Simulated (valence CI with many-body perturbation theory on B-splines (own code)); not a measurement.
**Pa85+: electric-dipole lines**

Method: valence CI with perturbative core correlation (CI+MBPT): four valence electrons over a frozen Dirac-Fock core [He], a basis of 11 s, 11 p, 10 d, 8 f, 5 g, 2 h functions for each j, with the one-electron correlation potential Σ1, the two-electron term Σ2, the three-electron term Σ3, Breit, model QED; selected CI, second order for the rest, scaled by the run's own slope (own B-spline code, finite nucleus).

No measured spectrum was set against this ion. As an estimate, large intervals hold to a few tenths of a per cent, small ones and those within an open d or f shell to about a per cent. Among the levels kept, up to 960 cm⁻¹ of a level comes from second order outside the variational space, and about a tenth of that is noise between levels of different J, which matters for small intervals.

Lines 101 to 150 of 584 in falling wavelength, among levels below 1840.2 Ry, chosen from the strongest by gf and those to the six lowest levels. Wavelengths and rates use the calculated energies. Electric multipoles are in the length gauge, E1 and E2 with the static RPA response of the core. Weak lines are less certain than strong ones. Lines between different terms over intervals too small for the method are left out, as are lines whose strength nearly cancels.

Levels are named by their leading jj configuration (3d3/2^4 stands for four electrons in 3d with j = 3/2), which in mixed levels can hold well under half, so a name can repeat and another be missing. Letters in brackets count levels of one name in rising energy.

```
λ vac (Å)                           Upper                           Lower   A (s⁻¹)  S (a.u.) with core polarisation  S without
    10.19          (2s^2 2p3/2 3d3/2) J=2          (2s^2 2p3/2 3p1/2) J=1  3.87e+12                         1.01e-02   1.01e-02
    10.18       (2p1/2^2 2p3/2 3d3/2) J=2       (2p1/2^2 2p3/2 3p1/2) J=1  3.96e+12                         1.03e-02   1.03e-02
    10.18       (2p1/2^2 2p3/2 3d3/2) J=2       (2p1/2^2 2p3/2 3p1/2) J=2  3.88e+12                         1.01e-02   1.01e-02
    10.16          (2s 2p1/2^2 3d3/2) J=1          (2s 2p1/2^2 3p1/2) J=0  5.32e+12                         8.27e-03   8.27e-03
    10.16  (2s 2p1/2 2p3/2 3d3/2) J=2 [a]  (2s 2p1/2 2p3/2 3p1/2) J=2 [a]  3.79e+12                         9.81e-03   9.81e-03
    10.14          (2s 2p1/2^2 3d3/2) J=1          (2s 2p1/2^2 3p1/2) J=1  2.75e+12                         4.24e-03   4.24e-03
    10.12          (2s^2 2p3/2 3d3/2) J=3          (2s^2 2p3/2 3p1/2) J=2  7.88e+12                         2.82e-02   2.82e-02
    10.11  (2s 2p1/2 2p3/2 3d3/2) J=1 [a]  (2s 2p1/2 2p3/2 3p1/2) J=2 [a]  1.34e+12                         2.05e-03   2.05e-03
    10.11       (2p1/2^2 2p3/2 3d3/2) J=3       (2p1/2^2 2p3/2 3p1/2) J=2  8.03e+12                         2.86e-02   2.86e-02
    10.10  (2s 2p1/2 2p3/2 3d3/2) J=2 [c]  (2s 2p1/2 2p3/2 3p1/2) J=2 [c]  1.92e+12                         4.89e-03   4.90e-03
    10.10          (2s 2p1/2^2 3p3/2) J=1             (2s 2p1/2^2 3s) J=0  7.74e+12                         1.18e-02   1.18e-02
    10.10          (2s 2p1/2^2 3d3/2) J=2          (2s 2p1/2^2 3p1/2) J=1  7.93e+12                         2.02e-02   2.02e-02
    10.09  (2s 2p1/2 2p3/2 3d3/2) J=2 [c]  (2s 2p1/2 2p3/2 3p1/2) J=1 [b]  5.79e+12                         1.47e-02   1.47e-02
    10.09  (2s 2p1/2 2p3/2 3p3/2) J=1 [a]     (2s 2p1/2 2p3/2 3s) J=1 [a]  9.12e+12                         1.39e-02   1.39e-02
    10.08  (2s 2p1/2 2p3/2 3d3/2) J=3 [c]  (2s 2p1/2 2p3/2 3p1/2) J=2 [c]  7.96e+12                         2.82e-02   2.82e-02
    10.07  (2s 2p1/2 2p3/2 3d3/2) J=3 [a]  (2s 2p1/2 2p3/2 3p1/2) J=2 [a]  7.17e+12                         2.53e-02   2.53e-02
    10.07  (2s 2p1/2 2p3/2 3d3/2) J=2 [a]  (2s 2p1/2 2p3/2 3p1/2) J=1 [a]  3.98e+12                         1.00e-02   1.00e-02
    10.07          (2s^2 2p1/2 3d3/2) J=2          (2s^2 2p1/2 3p1/2) J=1  8.01e+12                         2.02e-02   2.02e-02
    10.07          (2s^2 2p3/2 3d3/2) J=1          (2s^2 2p3/2 3p1/2) J=2  1.38e+12                         2.09e-03   2.09e-03
    10.06          (2s^2 2p3/2 3d3/2) J=1          (2s^2 2p3/2 3p1/2) J=1  6.57e+12                         9.91e-03   9.91e-03
    10.06       (2p1/2^2 2p3/2 3p3/2) J=1          (2p1/2^2 2p3/2 3s) J=1  8.87e+12                         1.34e-02   1.34e-02
    10.05          (2s^2 2p1/2 3d5/2) J=2             (2s 2p1/2^2 3s) J=1  1.66e+12                         4.16e-03   4.16e-03
    10.05       (2p1/2^2 2p3/2 3d3/2) J=1       (2p1/2^2 2p3/2 3p1/2) J=1  6.75e+12                         1.01e-02   1.01e-02
    10.05       (2p1/2^2 2p3/2 3d3/2) J=1       (2p1/2^2 2p3/2 3p1/2) J=2  1.42e+12                         2.14e-03   2.14e-03
    10.04      (2s 2p1/2 2p3/2 3d3/2) J=4      (2s 2p1/2 2p3/2 3p1/2) J=3  8.02e+12                         3.61e-02   3.61e-02
    10.02  (2s 2p1/2 2p3/2 3p3/2) J=2 [b]     (2s 2p1/2 2p3/2 3s) J=2 [b]  7.28e+12                         1.81e-02   1.81e-02
    10.02  (2s 2p1/2 2p3/2 3d3/2) J=1 [a]  (2s 2p1/2 2p3/2 3p1/2) J=1 [a]  6.83e+12                         1.02e-02   1.02e-02
    10.00  (2s 2p1/2 2p3/2 3d3/2) J=1 [c]  (2s 2p1/2 2p3/2 3p1/2) J=1 [b]  2.01e+12                         2.98e-03   2.98e-03
    10.00  (2s 2p1/2 2p3/2 3d3/2) J=1 [c]      (2s 2p1/2 2p3/2 3p1/2) J=0  5.43e+12                         8.05e-03   8.05e-03
    9.999  (2s 2p1/2 2p3/2 3p3/2) J=2 [c]     (2s 2p1/2 2p3/2 3s) J=2 [c]  1.46e+12                         3.61e-03   3.61e-03
    9.996          (2s^2 2p3/2 3p3/2) J=1             (2s^2 2p3/2 3s) J=1  9.90e+12                         1.46e-02   1.46e-02
    9.991  (2s 2p1/2 2p3/2 3p3/2) J=2 [c]     (2s 2p1/2 2p3/2 3s) J=1 [c]  1.01e+13                         2.48e-02   2.48e-02
    9.991          (2s^2 2p3/2 3d3/2) J=0          (2s^2 2p3/2 3p1/2) J=1  8.12e+12                         4.00e-03   4.00e-03
    9.981       (2p1/2^2 2p3/2 3d3/2) J=0       (2p1/2^2 2p3/2 3p1/2) J=1  8.35e+12                         4.10e-03   4.10e-03
    9.980  (2s 2p1/2 2p3/2 3d3/2) J=0 [a]  (2s 2p1/2 2p3/2 3p1/2) J=1 [a]  8.42e+12                         4.13e-03   4.13e-03
    9.977  (2s 2p1/2 2p3/2 3p3/2) J=3 [c]     (2s 2p1/2 2p3/2 3s) J=2 [c]  9.96e+12                         3.42e-02   3.42e-02
    9.963  (2s 2p1/2 2p3/2 3d3/2) J=3 [b]      (2s 2p1/2 2p3/2 3p1/2) J=3  3.96e+12                         1.35e-02   1.35e-02
    9.953       (2p1/2^2 2p3/2 3p3/2) J=1          (2p1/2^2 2p3/2 3s) J=2  1.90e+12                         2.78e-03   2.78e-03
    9.947       (2p1/2^2 2p3/2 3p3/2) J=3          (2p1/2^2 2p3/2 3s) J=2  1.04e+13                         3.55e-02   3.55e-02
    9.929  (2s 2p1/2 2p3/2 3p3/2) J=2 [a]     (2s 2p1/2 2p3/2 3s) J=1 [a]  5.23e+12                         1.26e-02   1.26e-02
    9.920      (2s 2p1/2 2p3/2 3p3/2) J=4         (2s 2p1/2 2p3/2 3s) J=3  1.14e+13                         4.95e-02   4.95e-02
    9.908          (2s^2 2p3/2 3p3/2) J=3             (2s^2 2p3/2 3s) J=2  1.24e+13                         4.16e-02   4.16e-02
    9.900  (2s 2p1/2 2p3/2 3p3/2) J=3 [b]     (2s 2p1/2 2p3/2 3s) J=2 [b]  4.72e+12                         1.58e-02   1.58e-02
    9.898          (2s^2 2p3/2 3p3/2) J=1             (2s^2 2p3/2 3s) J=2  2.12e+12                         3.04e-03   3.04e-03
    9.888  (2s 2p1/2 2p3/2 3p3/2) J=3 [a]     (2s 2p1/2 2p3/2 3s) J=2 [a]  1.23e+13                         4.09e-02   4.09e-02
    9.886  (2s 2p1/2 2p3/2 3d3/2) J=2 [b]      (2s 2p1/2 2p3/2 3p1/2) J=3  2.03e+12                         4.84e-03   4.84e-03
    9.859  (2s 2p1/2 2p3/2 3p3/2) J=1 [b]     (2s 2p1/2 2p3/2 3s) J=2 [b]  9.98e+12                         1.42e-02   1.42e-02
    9.855  (2s 2p1/2 2p3/2 3d3/2) J=2 [d]  (2s 2p1/2 2p3/2 3p1/2) J=2 [c]  2.12e+12                         5.00e-03   5.00e-03
    9.850  (2s 2p1/2 2p3/2 3d3/2) J=1 [d]  (2s 2p1/2 2p3/2 3p1/2) J=2 [c]  1.41e+12                         2.00e-03   2.00e-03
    9.844  (2s 2p1/2 2p3/2 3d3/2) J=2 [d]  (2s 2p1/2 2p3/2 3p1/2) J=1 [b]  8.76e+11                         2.06e-03   2.06e-03
```

Cost: the run behind this took 95 s of wall time on one thread of Arm Neoverse V1. The host was shared with other jobs, which can slow a run.
